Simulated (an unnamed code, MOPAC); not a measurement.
Ge18H24 rod of 3 cages, neutral singlet in the gas phase. 

Cartesian coordinates (Å):
```xyz
42

Ge     1.4035    -1.4035    -0.2547
Ge    -0.0161    -2.8356     1.1449
Ge     0.0000     0.0000    -1.7001
Ge     2.8356     0.0161     1.1448
Ge    -1.4228    -4.2547    -0.2746
Ge    -1.4287    -1.4287    -3.0932
Ge    -1.4129    -1.4129     2.5723
Ge    -1.4035     1.4035    -0.2546
Ge     1.4287     1.4287    -3.0932
Ge     1.4129     1.4129     2.5723
Ge     4.2547     1.4227    -0.2746
Ge    -2.8460    -2.8459    -1.6831
Ge    -2.8356    -0.0161     1.1449
Ge     0.0000     0.0000     3.9911
Ge     0.0161     2.8356     1.1448
Ge     2.8459     2.8459    -1.6831
Ge    -4.2547    -1.4227    -0.2745
Ge     1.4228     4.2547    -0.2746
H      2.3042    -2.3042    -1.1598
H      0.8999    -3.7241     2.0460
H      3.7241    -0.9000     2.0460
H     -0.5211    -5.1551    -1.1700
H     -2.3025    -5.1874     0.6098
H     -0.5330    -2.3133    -4.0109
H     -2.3133    -0.5330    -4.0108
H     -2.3205    -2.3205     3.4625
H     -2.3042     2.3042    -1.1598
H      2.3133     0.5330    -4.0109
H      0.5330     2.3133    -4.0109
H      2.3206     2.3205     3.4624
H      5.1874     2.3024     0.6098
H      5.1551     0.5211    -1.1701
H     -3.7469    -3.7469    -2.5860
H     -3.7240     0.9000     2.0460
H     -0.8912     0.8912     4.9067
H      0.8912    -0.8912     4.9067
H     -0.8999     3.7241     2.0460
H      3.7469     3.7469    -2.5860
H     -5.1551    -0.5211    -1.1700
H     -5.1874    -2.3024     0.6098
H      2.3025     5.1874     0.6098
H      0.5211     5.1551    -1.1701
```
Charge 0, multiplicity 1.

All levels are single points at this geometry (PBE-D3(BJ)/def2-SVP); Pople sets use spherical d functions. Orbital energies aren't observables, and empty levels follow the basis.

PM3 in MOPAC gives dipole (D) = 0.29.

Estimate the dipole (D) from each of these levels: PBE-D3(BJ)/def2-SVP in the unnamed code; PBE0-D3(BJ)/def2-SVP in the unnamed code; AM1 in MOPAC; PM6 in MOPAC; PM7 in MOPAC.


```json
[
 {"level": "PBE-D3(BJ)/def2-SVP in the unnamed code", "dipole (D)": "0.06"},
 {"level": "PBE0-D3(BJ)/def2-SVP in the unnamed code", "dipole (D)": "0.06"},
 {"level": "AM1 in MOPAC", "dipole (D)": "2.03"},
 {"level": "PM6 in MOPAC", "dipole (D)": "0.27"},
 {"level": "PM7 in MOPAC", "dipole (D)": "0.07"}
]
```
